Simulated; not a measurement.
Computed with an electronic-structure code on PBE0-D4/def2-TZVP structures; ΔE is electronic, products minus reactants. CCSD(T)/CBS is the MP2 limit (def2-TZVPP, def2-QZVPP) plus CCSD(T) − MP2 in def2-TZVPP, frozen cores. This one scheme is used for every species. DFT in def2-TZVPP. B3LYP here is the variant with VWN-RPA as its local correlation; programs differ in this. One conformer a species, not always the lowest.

Consider the ligand exchange at the Si–C bond: `NC(F)[SiH2]Cl` + `C=N` → `C=N[SiH2]Cl` + `NCF`.

Is it downhill or uphill in electronic energy at CCSD(T)/CBS, and by how much? (Best estimate.)

The calculation gave: Downhill: ΔE = -74.3 kJ/mol.

What do these levels give: r2SCAN-D4, PBE0-D4, ωB97X-V, ωB97M-V, B2PLYP, B3LYP, HF/def2-TZVPP, MP2/def2-TZVPP, CCSD/def2-TZVPP, CCSD(T)/def2-TZVPP, SCS-MP2/def2-QZVPP, MP2/CBS(def2)? (Estimate.)

The program gave: r2SCAN-D4 -74.4, PBE0-D4 -72.3, ωB97X-V -72.4, ωB97M-V -72.4, B2PLYP -78.5, B3LYP -77.3, HF/def2-TZVPP -90.2, MP2/def2-TZVPP -79.7, CCSD/def2-TZVPP -75.6, CCSD(T)/def2-TZVPP -73.9, SCS-MP2/def2-QZVPP -80.1, MP2/CBS(def2) -80.1 kJ/mol.

Largest T1 diagnostic among the species: 0.012.

In def2-TZVPP, CCSD(T) changes the Hartree–Fock value by +16.3 kJ/mol (the triples alone add +1.6 kJ/mol) and MP2 changes it by +10.5 kJ/mol. From PBE to PBE0 (25 % exact exchange), in def2-TZVPP and without D4, ΔE moves by −4.7 kJ/mol.

Wall times of runs on species here (5 to 10 atoms): PBE0-D4/def2-TZVPP single point (4 runs), 0.8 to 3.6 s each; CCSD(T)/def2-TZVPP single point (4 runs), 2.5 s to 3.2 min each. They ran on 2 to 4 threads of Arm Neoverse V1 or Arm Neoverse V2 (where recorded). Some hosts were shared, and the program was a development build.
